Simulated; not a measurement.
Harmonic frequencies (cm⁻¹) at PBE0-D4/def2-TZVP from the program: 88, 89, 163, 163, 166, 187, 188, 238, 539, 546, 546, 594, 648, 657, 657, 841, 864, 864, 1565, 1565, 1566, 3549, 3549, 3549, 3646, 3646, 3647.

Each molecule was computed in one conformer, which needn't be the lowest.

Task: Which molecule is it?
A. `[NH2][Sn]([NH2])([Cl])[Cl]`
B. `C[S][SnH]([F])[F]`
C. `[F][SnH]([F])[O][SiH3]`
D. `[NH2][Sn]([NH2])([NH2])[F]`

Result: D.

Wall times of runs on species here: PBE0-D4/def2-TZVP vibrational analysis (4 runs), 71 s to 8.9 min each. They ran on 2 to 4 threads of various AMD EPYC and Arm Neoverse processors (where recorded), plus one NVIDIA H100 GPU for one of the runs. Some shared hosts and GPUs; development build.
